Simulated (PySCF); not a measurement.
Cost against size for one kind of job: PySCF, GIAO PBE0/pcSseg-1 NMR shielding, non-relativistic, gas phase; work: shieldings, charges and field gradients. Hardware: one thread of an Arm Neoverse N1, on a shared host. The host was shared with other jobs, so the times are rough.

```
                 species (SMILES)  atoms  electrons  basis functions  SCF cycles  wall time
                F[SiH2]C#CC[SiH3]     13         62              151          13       30 s
              CO[C@@H](F)C(F)(F)F     12         66              156          14       29 s
                    CC(C)C(C)(C)F     20         58              184          12       41 s
                          CCCCCCF     20         58              184          12       39 s
               C=C(C#CC)OC(F)(F)F     15         76              195          15       54 s
        C[C](=S)[GeH2][C]#C[SiH3]     15         94              197          13          ?
          C=C[CH2][Ga]([Br])[NH]C     16        106              212          12       77 s
          C#CB[Si@@H](BBr)C[SiH3]     17        100              219          12          ?
   C[Si@@H]([SiH3])[SiH2]CC[SiH3]     23         90              227          12       86 s
B[C](C)(C)[Ge]([CH3])([CH3])[CH3]     25         90              245          12    1.8 min
```

Question: Estimate the withheld figures.

Answer: `C[C](=S)[GeH2][C]#C[SiH3]`: 73 s; `C#CB[Si@@H](BBr)C[SiH3]`: 92 s.

Question: Which species took longest, and how many times the shortest run?

Answer: `B[C](C)(C)[Ge]([CH3])([CH3])[CH3]`, at 1.8 min: about 3.7 times the shortest (29 s).
